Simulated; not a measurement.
Numerical settings for the bohrium ion Bh+, [Rn] 5f14 6d4 7s2. Calculated with a radial shooting solver on a logarithmic mesh with Libxc functionals: Dirac Kohn-Sham, PBE, spin-unpolarised, spherical densities, finite nucleus; open shells fill j = l - 1/2 first; Fermi nuclear charge, rms radius 5.97 fm (estimated from 0.836 A^(1/3) + 0.57 fm). The defaults (mesh step 0.008 in ln r, mesh end at 40 bohr or more with all orbitals vanishing there, Anderson mixing 0.5 over 9 steps, residual threshold near 1e-9 with the energy settled to 1e-9 hartree or 1e-11 of itself, here a cap of 50 iterations) give E = -41792.501 hartree and 6d3/2 at -13.570 eV in 15 iterations. Run on one thread of a shared host, so times are rough (Arm Neoverse V1): 0.23 s of CPU time, 0.23 s wall, 15 iterations on 2398 mesh points. Changes against that run (0 stands for a change within the tolerance of the run):

setting                     iterations         converged  E (mhartree)  e(6d3/2) (meV)  CPU (s)
mesh step in ln r 0.05              15               yes        +0.966         -0.0107     0.05
mesh step in ln r 0.03              15               yes       +0.0351               0     0.08
mesh step in ln r 0.003             15               yes             0               0     0.58
mesh end (bohr) 2                   14  level above zero     +1.95e+04       +7.57e+04     0.16
mesh end (bohr) 12                  15               yes             0         +0.0299     0.22
residual threshold 0.01              9               yes             0           +1.84     0.17
residual threshold 1e-13            24               yes             0               0     0.29
mixing 2.5                          16               yes             0               0     0.26
linear mixing, mixing 0.2           50                no             0         -0.0498     0.56
linear mixing, mixing 0.05          50                no         +15.9            -453     0.65
mixing history 3                    17               yes             0               0     0.24
iteration cap 3                      3                no         +76.1            -184     0.07

Settled on a wrong energy, with an occupied level pushed above zero by the early mesh end: mesh end (bohr) 2 (+19.5 hartree). Apart from these: no run marked as converged misses the energy by more than 1 mhartree. A mesh that ends early acts as a hard wall.
